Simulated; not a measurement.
Values are calculated unless marked as measured or tabulated.
Task: Hs4+, configuration [Hg] 5f14 6p5.5 6d4 7d0.5 (fractional occupations, a model configuration). Code: a radial shooting solver on a logarithmic mesh with Libxc functionals. Model: Dirac Kohn-Sham, OLYP, spin-unpolarised, spherical densities, finite nucleus; open shells are shared between the two j in proportion to 2j + 1; Fermi nuclear charge, rms radius 5.97 fm (estimated from 0.836 A^(1/3) + 0.57 fm). Some entries of the table are withheld. Estimate them.

orbital,occ.,eigenvalue (hartree),<1/r> (bohr^-1)
1s1/2,2,-6376.179,169.8
2s1/2,2,-1274.472,44.90
2p1/2,2,-1239.608,(1)
2p3/2,4,-915.1415,(2)
3s1/2,2,-339.0803,15.89
3p1/2,2,-322.2375,15.89
3p3/2,4,-244.4342,11.16
3d3/2,4,-218.0273,11.06
3d5/2,6,-204.1109,10.30
4s1/2,2,-95.87863,6.787
4p1/2,2,-87.75179,6.702
4p3/2,4,-65.90348,5.087
4d3/2,4,-53.20397,4.920
4d5/2,6,-49.53648,4.650
4f5/2,6,-32.81575,4.431
4f7/2,8,-31.75276,4.330
5s1/2,2,(3),3.122
5p1/2,2,(4),3.017
5p3/2,4,(5),2.390
5d3/2,4,-10.28254,(6)
5d5/2,6,-9.40551,(7)
6s1/2,2,-5.56879,1.356
6p1/2,1.83333,-4.36241,1.244
5f5/2,6,(8),1.659
5f7/2,8,(9),1.615
6p3/2,3.66667,-3.19340,0.9862
6d3/2,1.6,-1.79946,0.7664
6d5/2,2.4,-1.69370,0.7261
7d3/2,0.2,-0.75305,(10)
7d5/2,0.3,-0.73125,(11)

Result: 
(1) 2p1/2 <1/r> (bohr^-1): 45.28
(2) 2p3/2 <1/r> (bohr^-1): 27.52
(3) 5s1/2 eigenvalue (hartree): -25.07871
(4) 5p1/2 eigenvalue (hartree): -21.52917
(5) 5p3/2 eigenvalue (hartree): -15.46127
(6) 5d3/2 <1/r> (bohr^-1): 2.181
(7) 5d5/2 <1/r> (bohr^-1): 2.069
(8) 5f5/2 eigenvalue (hartree): -3.42178
(9) 5f7/2 eigenvalue (hartree): -3.25431
(10) 7d3/2 <1/r> (bohr^-1): 0.3278
(11) 7d5/2 <1/r> (bohr^-1): 0.3182

Time and hardware: the run behind this took 0.19 s on one thread (processor not recorded).
